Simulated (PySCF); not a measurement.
## Atomic charges by several schemes

Species: C4H7OPSi.
SMILES with atom numbers: `[CH3:1][C:2](=[O:3])[C:4]#[C:5][SiH2:6][PH2:7]` (hydrogens: H8, H9, H10 on C1; H11, H12 on Si6; H13, H14 on P7)

Geometry (GFN2-xTB, Å), atoms numbered from 1 in this order:
```
atom  x, y, z in Å
C1    -2.9242   -0.5005    0.2345
C2    -1.7842   -0.6374    1.2119
O3    -1.8548   -1.2282    2.2619
C4    -0.5786    0.0170    0.7710
C5     0.4413    0.5727    0.4299
Si6    2.0659    1.3032   -0.0866
P7     3.6455   -0.2856   -0.2239
H8    -2.6190   -0.8677   -0.7435
H9    -3.1837    0.5519    0.1311
H10   -3.7870   -1.0580    0.5898
H11    2.4591    2.2764    0.9334
H12    1.8891    1.9004   -1.4131
H13    2.8422   -1.2157   -0.8605
H14    3.3876   -0.8289    1.0220
```

Density: PBE0/pcSseg-1 (PySCF); schemes: Mulliken, IAO, Hirshfeld and ESP-fitted. Geometry: GFN2-xTB, one conformer, isolated molecule.

Problem. At which atom do the 4 schemes differ most?

Solution. At C2: from +0.147 (Mulliken) to +0.828 e (ESP-fitted), 0.681 e apart.

Problem. For which atoms does the sign change between the 4 schemes (beyond +0.03 e in one, beyond −0.03 e in another)?

Solution. C4. Atomic charges aren't observables, and each scheme defines them in its own way.

Problem. Do the Mulliken, IAO, Hirshfeld and ESP-fitted schemes agree on where the charge is lowest?

Solution. The schemes don't all agree: Mulliken C5 (-0.383); IAO C1 (-0.473); Hirshfeld O3 (-0.222); ESP-fitted C1 (-0.646).

Problem. Tabulate the Mulliken, IAO, Hirshfeld and ESP-fitted charges.

Solution. In e:

```csv
atom,environment,Mulliken,IAO,Hirshfeld,ESP-fitted
C1,methyl carbon next to a carbonyl,-0.280,-0.473,-0.120,-0.646
C2,ketone carbonyl carbon,+0.147,+0.377,+0.171,+0.828
O3,ketone oxygen,-0.329,-0.381,-0.222,-0.501
C4,alkyne carbon,+0.101,-0.065,-0.039,-0.273
C5,alkyne carbon,-0.383,-0.305,-0.137,-0.234
Si6,SiH2 silicon,+0.476,+0.603,+0.312,+0.530
P7,three-coordinate phosphorus,-0.218,-0.085,-0.006,-0.381
H8,methyl hydrogen,+0.146,+0.169,+0.057,+0.185
H9,methyl hydrogen,+0.149,+0.171,+0.059,+0.192
H10,methyl hydrogen,+0.140,+0.168,+0.055,+0.163
H11,Si–H hydrogen,-0.042,-0.093,-0.060,-0.067
H12,Si–H hydrogen,-0.048,-0.099,-0.065,-0.079
H13,P–H hydrogen,+0.067,+0.006,-0.003,+0.142
H14,P–H hydrogen,+0.073,+0.008,-0.001,+0.141
```

Mean size of the charges over all atoms: ESP-fitted 0.312 e, IAO 0.214 e, Mulliken 0.186 e, Hirshfeld 0.093 e. Each set sums to the total charge, 0, to within 0.001 e. The Hirshfeld scheme divides the density at each point in proportion to the densities of the neutral, spherically averaged free atoms.

Problem. Sum the charges by element, for elements with more than one atom.

Solution. 
| element | atoms | Mulliken | IAO | Hirshfeld | ESP-fitted |
| --- | --- | --- | --- | --- | --- |
| C | 4 | -0.415 | -0.466 | -0.125 | -0.325 |
| H | 7 | +0.486 | +0.329 | +0.041 | +0.677 |

Problem. How closely do the schemes follow one another over all atoms?

Solution. Correlation coefficient and root-mean-square difference: IAO with Hirshfeld 0.96, 0.158 e; Mulliken with IAO 0.92, 0.112 e; IAO with ESP-fitted 0.91, 0.175 e; Mulliken with Hirshfeld 0.89, 0.126 e; Hirshfeld with ESP-fitted 0.85, 0.284 e; Mulliken with ESP-fitted 0.80, 0.244 e.

Problem. How many electrons does the Hirshfeld scheme count on P7?

Solution. Z − q = 15 − (-0.006) = 15.006.

The run behind these numbers computed NMR shieldings as well. The run took 41 s on one thread, Arm Neoverse N1 (aarch64), no GPU, on a shared host, and the process peaked at 0.74 GiB of memory.
